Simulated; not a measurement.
Family: metal-centred boron wheels and drums. Gas-phase values, no solvent. Each species was relaxed from one start; no search for lower structures was made at this level. Multiplicities of some members were assumed. In the def2 sets, heavy atoms carry core potentials.

The numbers are results of an electronic-structure code with PBE-D3(BJ)/def2-SVPD // PBE-D3(BJ)/def2-SVP, not measurements. All candidates: charge -1, multiplicity 1.

| Quantity | Value |
|---|---|
| HOMO–LUMO gap | 1.54 eV |
| LUMO | 0.00 eV |
| HOMO | -1.54 eV |

Question: Name which member has these values.
A. NbB10- wheel
B. TaB10- wheel
C. RuB9- wheel

Answer: C, RuB9- wheel. The others give TaB10- wheel: 0.58 eV, -1.30 eV, -1.89 eV; NbB10- wheel: 0.83 eV, -1.07 eV, -1.91 eV
